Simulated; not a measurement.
Isolated molecules relaxed with PBE0-D4/def2-TZVP; ΔE leaves out vibrations. CCSD(T)/CBS adds triple-zeta CCSD(T) − MP2 to the extrapolated MP2 energy (def2 sets, frozen cores). This one scheme is used for every species. Functionals use def2-TZVPP. B3LYP here is the variant with VWN-RPA as its local correlation; programs differ in this. Each species was taken in one conformer, which may not be the lowest.

Reaction (hydrogenolysis of the Si–C bond): `C#C[SiH2]CC` + H₂ → `C#C[SiH3]` + `CC`

`C#C[SiH2]CC`:

Cartesian coordinates in Å:
```
C -0.411 -1.941 -2.129
C -0.719 -0.995 -1.446
Si -1.144 0.444 -0.398
C 0.390 1.073 0.470
C 1.056 0.034 1.365
H -0.145 -2.777 -2.735
H -1.739 1.493 -1.266
H -2.164 0.001 0.590
H 0.102 1.957 1.050
H 1.088 1.426 -0.296
H 0.380 -0.306 2.154
H 1.358 -0.846 0.792
H 1.949 0.437 1.849
```

H₂:

Z-matrix (Å, degrees):
```
H
H 1 0.746
```

`C#C[SiH3]`:

```xyz
7

C     0.941    1.071   -1.346
C     0.362    0.413   -0.518
Si   -0.513   -0.584    0.733
H     1.453    1.654   -2.078
H     0.317   -0.669    1.960
H    -1.810    0.060    1.052
H    -0.750   -1.946    0.196
```

`CC`:

Cartesian coordinates in Å:
```
C -0.149 0.537 -0.516
C 0.149 -0.537 0.516
H -0.936 0.220 -1.205
H -0.481 1.464 -0.043
H 0.735 0.771 -1.114
H 0.936 -0.220 1.205
H 0.480 -1.464 0.043
H -0.735 -0.771 1.114
```

Problem. Is it downhill or uphill in electronic energy at CCSD(T)/CBS, and by how much? (An estimate is asked.)

Solution. Computed: Downhill: ΔE = -0.24 eV.

Problem. What do these levels give: r2SCAN-D4, PBE0-D4, B3LYP-D4, HF/def2-TZVPP, SCS-MP2/def2-QZVPP, MP2/CBS(def2)? (Estimate.)

Solution. The program gave: r2SCAN-D4 -0.24, PBE0-D4 -0.25, B3LYP-D4 -0.28, HF/def2-TZVPP -0.55, SCS-MP2/def2-QZVPP -0.27, MP2/CBS(def2) -0.17 eV.

Largest T1 diagnostic among the species: 0.013.

The D4 term adds +0.13 eV with B3LYP and +0.08 eV with PBE0; it sums over pairs of atoms, weighted by their polarisabilities, and B3LYP, whose exchange is more repulsive, gets the larger term. In def2-TZVPP, CCSD(T) changes the Hartree–Fock value by +0.28 eV (the triples alone add +0.05 eV) and MP2 changes it by +0.35 eV.

Wall-clock times of runs on species here (2 to 13 atoms): PBE0-D4/def2-TZVPP single point (4 runs), 0.05 to 3.1 s each on 2 to 4 threads; B3LYP-D4/def2-TZVPP single point (4 runs), 0.1 to 5.5 s each on 2 to 4 threads; PBE0-D4/def2-TZVP relaxation (4 runs), 0.15 to 23 s each on 2 to 4 threads; CCSD(T)/def2-TZVPP single point (4 runs), 0.1 s to 3.2 min each on 2 to 4 threads; PBE0-D4/def2-TZVP vibrational analysis (3 runs), 0.15 to 29 s each on 2 threads; CCSD(T)/def2-QZVPP single point (2 runs), 0.15 s to 4.8 min each on 2 threads. The processor was Arm Neoverse V2 (where recorded). Some hosts were shared, so the times are rough. The program was a development build.
